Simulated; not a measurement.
Reactions of C3H10BN (`CCBCN`).

Program: an electronic-structure code. Geometries: PBE0-D4/def2-TZVP. ΔE: electronic, gas phase. CBS: MP2 limit from def2 TZ/QZ plus the TZ coupled-cluster correction, frozen cores. This one scheme is used for every species. DFT in def2-TZVPP. For Br, Se outer-core shells are correlated without core-valence functions, which leaves a few kJ/mol of doubt a bond. Scalar relativity is left out up to krypton. Each species was taken in one conformer, which may not be the lowest.

| reaction | CCSD(T)/CBS(def2) (eV) |
| --- | --- |
| `CCBCN` + H₂Se → `CCB[SeH]` + CH₃NH₂ | -0.94 |
| `CCBCN` + HCl → `NCBCl` + `CC` | ? |
| `CCBCN` + H₂ → `CBCN` + CH₄ | ? |
| `CCBCN` + CH₃NH₂ → `CNBCN` + `CC` | ? |
| `CCBCN` + HBr → `NCBBr` + `CC` | -1.00 |
| `CCBCN` + CH₃OH → `COBCN` + `CC` | -1.52 |
| `CCBCN` + `C#C` → `C#CCBCC` + NH₃ | -0.71 |
| `CCBCN` + CH₃SH → `CCBSC` + CH₃NH₂ | -1.03 |
| `CCBCN` → `CNB(C)C` | -2.03 |
| `CCBCN` → `CB(C)CN` | -0.63 |

(1) Fill in the missing values. (Estimate.)

Largest T1 diagnostic: 0.013, for `C#C`.

Answers

(1) The program gave: `CCBCN` + HCl → `NCBCl` + `CC`: -1.06 eV; `CCBCN` + H₂ → `CBCN` + CH₄: -0.79 eV; `CCBCN` + CH₃NH₂ → `CNBCN` + `CC`: -1.49 eV.

Wall times of runs on species here (2 to 15 atoms): PBE0-D4/def2-TZVPP single point (22 runs), 0.05 to 16 s each; CCSD(T)/def2-TZVPP single point (22 runs), 0.1 s to 20 min each. They ran on 2 to 4 threads of various AMD EPYC, Arm Neoverse and Intel Xeon processors (where recorded). Some hosts were shared, and the program was a development build.
